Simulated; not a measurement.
Ideal-gas functions of CH3F2Ga (`F[CH](F)[GaH2]`) at 400 K and 1 bar, from a frequency run at PBE0-D4/def2-TZVP.

Molar mass 122.75 g/mol, point group C1 (symmetry number 1), electronic degeneracy 1, moments of inertia 55.081, 190.6, 228.409 u Å². Harmonic wavenumbers (cm⁻¹, unscaled): 31, 159, 225, 393, 544, 598, 646, 738, 1037, 1106, 1313, 1362, 1981, 2002, 3051.

Use S(trans) = R[1.5 ln M + 2.5 ln T − 1.1517]; rotational temperatures θ = 24.2544 K / I; S(rot) = R[ln(√π/σ · √(T³/θAθBθC)) + 1.5]; for each mode x = 1.438777 ν̃/T, S = R[x/(eˣ − 1) − ln(1 − e⁻ˣ)] and H = RT x/(eˣ − 1); 1 cm⁻¹ = 0.0119627 kJ/mol; R = 8.31446 J/(mol·K).

Task: By hand: the entropy, in J/(mol·K).

Result: Translation 175.0. Rotation: θ = 0.4403, 0.1273, 0.1062 K, giving 113.3. Vibration, mode by mode: 26.56, 13.07, 10.30, 6.10, 3.94, 3.38, 2.95, 2.28, 0.96, 0.79, 0.43, 0.37, 0.05, 0.05, 0.00, in all 71.2. Electronic 0.0. Sum 359.5 J/(mol·K).

Task: By hand: H − E and G − E in kJ/mol, counted from the electronic energy.

Result: Zero-point energy ½ × 15186 × 0.0119627 = 90.8; thermal vibration 13.7; translation, rotation and pV give 4 RT = 13.3. H − E = 117.8 kJ/mol, and G − E = 117.8 − 400 × 359.5/1000 = -26.0 kJ/mol.

Vibration gives 20 % of the entropy, 26.6 J/(mol·K) of it from the mode under 150 cm⁻¹: soft modes count most, and the harmonic formula is weakest for them. The sum counts one conformer and one mirror image; others add a mixing term.

Wall-clock times of runs on this molecule (7 atoms): PBE0-D4/def2-TZVP relaxation, 83 s; PBE0-D4/def2-TZVP vibrational analysis, 91 s. They ran on 2 threads of Arm Neoverse V2. The hosts were shared, so the times are rough. The program was a development build.
